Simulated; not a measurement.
Consider the ligand exchange at the Al–C bond: `C[CH2][AlH][CH]=N` + HI → `C[CH2][AlH][I]` + `C=N`.

Isolated molecules relaxed with PBE0-D4/def2-TZVP; ΔE leaves out vibrations. CBS: MP2 limit from def2 TZ/QZ plus the TZ coupled-cluster correction, frozen cores. This one scheme is used for every species. Functionals use def2-TZVPP. B3LYP here is the variant with VWN-RPA as its local correlation; programs differ in this. Elements past krypton have def2 core potentials. For I outer-core shells are correlated without core-valence functions, which leaves a few kJ/mol of doubt a bond. One conformer a species, not always the lowest.

| species | B3LYP energy (Eh) |
| --- | --- |
| `C[CH2][AlH][CH]=N` | -416.38181 |
| HI | -298.40577 |
| `C[CH2][AlH][I]` | -620.18042 |
| `C=N` | -94.67340 |

Q: Work out ΔE.

A: ΔE = (-620.18042) + (-94.67340) − (-416.38181) − (-298.40577) = -0.06624 Eh = -173.9 kJ/mol. CCSD(T)/CBS gives -181.2 kJ/mol.

Largest T1 diagnostic among the species: 0.012.

From PBE to PBE0 (25 % exact exchange), in def2-TZVPP and without D4, ΔE moves by −7.9 kJ/mol. In def2-TZVPP, CCSD(T) changes the Hartree–Fock value by +18.3 kJ/mol (the triples alone add +1.9 kJ/mol) and MP2 changes it by +8.1 kJ/mol.

Wall times of runs on species here (2 to 13 atoms): PBE0-D4/def2-TZVPP single point (4 runs), 0.35 to 3.2 s each; CCSD(T)/def2-TZVPP single point (4 runs), 0.8 s to 3 min each. They ran on 2 to 4 threads of AMD EPYC 9R45 or Arm Neoverse V1 (where recorded). Some hosts were shared, and the program was a development build.
